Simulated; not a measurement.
The numbers below are computed, except where a source is named.
Bh10+, 97 electrons, occupied as [Rn] 5f11. Level of theory: scalar-relativistic Kohn-Sham, r2SCAN, spin-polarised, spherical densities, finite nucleus; open shells are filled with parallel spins first (spin-orbit coupling, left out, can overturn this in heavy ions); meta-GGA in the generalised Kohn-Sham scheme; Fermi nuclear charge, rms radius 5.97 fm (estimated from 0.836 A^(1/3) + 0.57 fm) (a radial shooting solver on a logarithmic mesh with Libxc functionals).

X-ray form factor f0, the Fourier transform of the density (f0(0) = 97):

sin(theta)/lambda (1/angstrom),f0 (electrons)
0.05,96.456
0.1,94.869
0.15,92.364
0.2,89.125
0.25,85.372
0.3,81.325
0.4,73.109
0.5,65.576
0.6,59.151
0.8,49.351
1,42.309
1.25,35.776
1.5,30.729
2,22.904

The run behind this took 0.29 s (wall time) on one thread (processor not recorded).
